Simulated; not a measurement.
Consider the cleavage of the P–Si bond: `C[SiH](F)P` + `OCS` → `OCSP` + `C[SiH2]F`.

Program: an electronic-structure code. Geometries: PBE0-D4/def2-TZVP. ΔE: electronic, gas phase. CBS: MP2 limit from def2 TZ/QZ plus the TZ coupled-cluster correction, frozen cores. DFT in def2-TZVPP. One conformer a species, not always the lowest.

`C[SiH](F)P`:

Cartesian coordinates in Å:
```
C 0.538 0.629 1.059
Si 0.502 -0.565 -0.361
F 1.734 -0.217 -1.332
P -1.365 -0.521 -1.615
H -0.271 0.408 1.760
H 1.487 0.558 1.597
H 0.415 1.656 0.709
H 0.691 -1.963 0.110
H -2.164 -0.861 -0.488
H -1.566 0.876 -1.440
```

`OCS`:

Cartesian coordinates in Å:
```
O 0.869 -0.735 -0.500
C 0.017 0.330 -0.162
S -0.345 0.315 1.594
H 1.007 -0.718 -1.452
H 0.486 1.306 -0.337
H -0.922 0.292 -0.724
H -1.111 -0.788 1.580
```

`OCSP`:

```xyz
9

O     0.210   -1.374    0.871
C     0.946   -0.239    0.563
S     0.055    1.348    0.744
P    -1.356    1.312   -0.802
H    -0.487   -1.476    0.216
H     1.358   -0.266   -0.452
H     1.764   -0.178    1.282
H    -1.960    0.044   -0.567
H    -0.529    0.829   -1.856
```

`C[SiH2]F`:

Z-matrix (Å, degrees):
```
C
Si 1 1.853
H 1 1.094 2 110.1
H 1 1.092 2 111.0 3 -119.6
H 1 1.092 2 111.1 3 119.7
F 2 1.604 1 109.4 3 179.8
H 2 1.485 1 111.5 3 61.3
H 2 1.485 1 111.5 3 -61.7
```

```csv
species,ωB97X-V energy (Eh)
`C[SiH](F)P`,-772.42164
`OCS`,-513.87713
`OCSP`,-855.79811
`C[SiH2]F`,-430.49922
```

(1) Work out ΔE.

(2) What do rigid-rotor, harmonic-oscillator terms from PBE0-D4/def2-TZVP frequencies (298.15 K, 1 bar) make of the CCSD(T)/CBS value? (Estimate.)

Largest T1 diagnostic among the species: 0.013.

## Answers

(1) ΔE = (-855.79811) + (-430.49922) − (-772.42164) − (-513.87713) = 0.00144 Eh = +3.8 kJ/mol. CCSD(T)/CBS gives +2.5 kJ/mol.

(2) Computed: ΔZPE = +2.9 kJ/mol, ΔH = +3.6 kJ/mol, ΔS = -10 J/(mol·K), ΔG = +6.7 kJ/mol.

Leaving LDA and LC-ωPBE aside and taking each functional with its dispersion term where it has one, the values, not all of them listed here, spread over 8.0 kJ/mol, from BLYP-D4 to B97M-V. At CCSD(T), def2-SVP lies +7.5 kJ/mol from the extrapolated value and def2-TZVPP +2.3 kJ/mol.

Wall-clock times of runs on species here (7 to 10 atoms): BLYP-D4/def2-TZVPP single point (4 runs), 0.95 to 4.4 s each; PBE0-D4/def2-TZVPP single point (4 runs), 1.2 to 7 s each; LC-wPBE/def2-TZVPP single point (3 runs), 1.2 to 6 s each; B97M-V/def2-TZVPP single point (4 runs), 3.3 to 17 s each; PBE0-D4/def2-TZVP relaxation (4 runs), 10 to 86 s each; PBE0-D4/def2-TZVP vibrational analysis (4 runs), 35 s to 4.5 min each. They ran on 2 threads of various AMD EPYC, Arm Neoverse and Intel Xeon processors. The hosts were shared with other jobs. The program was a development build.
